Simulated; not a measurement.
A nudged elastic band was laid between two geometries of CH$_{5}$FOSi (9 atoms, charge 0, multiplicity 1).

Computed with an electronic-structure code, RHF/def2-SVP.

```
movable images  : 5
climbing image  : yes
spring          : 5.0 eV/Å²
optimiser       : quadratic models (default)
start path      : through a guess of the saddle point
force threshold : 0.05 eV/Å
iteration limit : 60
end points      : relaxed
```

Initial state:

```xyz
9
Properties=species:S:1:pos:R:3
Si 0.397 0.036 -0.046
O 0.638 -0.315 1.524
C -0.272 -0.409 2.580
H -0.935 -1.267 2.452
H 0.284 -0.533 3.507
H -0.882 0.495 2.661
H 1.698 0.037 -0.719
H -0.335 1.305 -0.204
F -0.524 -1.099 -0.719
```

Final state:

```xyz
9
Properties=species:S:1:pos:R:3
Si 0.160 0.298 -0.700
O 0.821 -0.107 1.206
C -0.052 -0.410 2.287
H -0.485 -1.399 2.159
H 0.500 -0.347 3.223
H -0.838 0.337 2.273
H 1.599 -0.648 1.211
H -0.662 1.424 -0.096
F -0.972 -0.896 -0.527
```

Q: What changes between the two ends?

A: Bonds broken: Si1–H7. Bonds formed: O2–H7.

Q: What energy profile does the band end with?

A: It converged. The highest image is number 4 of 0 to 6, 4.33 eV above the first end and 1.88 eV above the last; the last end lies 2.45 eV above the first. The profile has 2 maxima (images 1, 4) with wells between them (image 2): this band takes more than one step, which may be the mechanism or a detour left from its start path. Neighbouring images differ by up to 4.3 eV, so the band resolves the path poorly. A vibrational analysis at the climbing image gives one clearly imaginary mode, 2086i cm⁻¹: a first-order saddle point. The orbitals stay closed-shell, which can raise the energy where a bond breaks towards radicals; this wasn't checked here.

```csv
image,path coordinate (Å),energy (eV),Si1–H7 (Å),O2–H7 (Å)
0,0.00,0.00,1.46,2.51
1,1.48,0.05,1.47,2.54
2,2.95,0.00,1.47,2.56
3,4.43,0.02,1.47,2.56
4,5.90,4.33,1.62,1.27
5,6.70,2.55,2.40,0.95
6,7.50,2.45,2.57,0.95
```

Q: What is the geometry of the highest image?

A: 
```xyz
9
Properties=species:S:1:pos:R:3
Si 0.206 0.077 -0.402
O 0.648 0.117 1.362
C -0.051 -0.437 2.457
H -0.329 -1.473 2.261
H 0.586 -0.391 3.337
H -0.957 0.141 2.635
H 1.373 -0.523 0.545
H -0.195 1.456 -0.781
F -1.211 -0.718 -0.378
```

Run time: 3.2 min on 1 thread of Arm Neoverse V2, on a shared host, peak memory 0.15 GiB.
